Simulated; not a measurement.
One change: `C[SiH2]C(F)BF` becomes `C[SiH2]CF`.

PBE0-D4/def2-TZVP geometries, multiplicity 1. Each molecule was computed in one conformer, which needn't be the lowest.

```
                                      property  `C[SiH2]C(F)BF`
           HOMO–LUMO gap (PBE/def2-TZVPP) / eV             4.91
             LUMO energy (PBE/def2-TZVPP) / eV            -1.92
         HOMO energy (ωB97M-V/def2-TZVPP) / eV           -10.58
           LUMO energy (B3LYP/def2-TZVPP) / eV            -1.20
           HOMO energy (B3LYP/def2-TZVPP) / eV            -8.10
size of the dipole moment (PBE/def2-TZVPP) / D             1.81
```

Q: What does the change do to each property? (Estimate.)

A: the program gave:
```json
{"property": "HOMO–LUMO gap (PBE/def2-TZVPP) / eV", "`C[SiH2]CF`": "6.83", "shift": "1.92"}
{"property": "LUMO energy (PBE/def2-TZVPP) / eV", "`C[SiH2]CF`": "-0.11", "shift": "1.81"}
{"property": "HOMO energy (ωB97M-V/def2-TZVPP) / eV", "`C[SiH2]CF`": "-10.76", "shift": "-0.18"}
{"property": "LUMO energy (B3LYP/def2-TZVPP) / eV", "`C[SiH2]CF`": "0.47", "shift": "1.67"}
{"property": "HOMO energy (B3LYP/def2-TZVPP) / eV", "`C[SiH2]CF`": "-8.24", "shift": "-0.14"}
{"property": "size of the dipole moment (PBE/def2-TZVPP) / D", "`C[SiH2]CF`": "1.32", "shift": "-0.49"}
```

With PBE0 the HOMO falls by 0.14 eV and the LUMO rises by 1.69 eV, so the gap widens by about 1.83 eV. PBE moves the HOMO by -0.10 eV and ωB97M-V by -0.18 eV. Dipoles are sizes alone; their direction can turn.

B3LYP here is the variant with VWN-RPA as its local correlation; programs differ in this.

Positive LUMOs are unbound, so they and the gaps depend on the basis.

Wall times of runs on species here (11 to 13 atoms): PBE0-D4/def2-TZVPP single point (2 runs), 3.8 to 6.5 s each on 2 threads, plus one NVIDIA H100 GPU for one of the runs; B97M-V/def2-TZVPP single point, 13 s on 2 threads; PBE0-D4/def2-TZVP relaxation (2 runs), 26 to 38 s each on 2 threads, plus one NVIDIA H100 GPU for one of the runs; PBE0-D4/def2-TZVP vibrational analysis, 3.1 min on 2 threads. They ran on AMD EPYC 7R13 or Arm Neoverse V1. The hosts and some GPUs were shared with other jobs. The program was a development build.
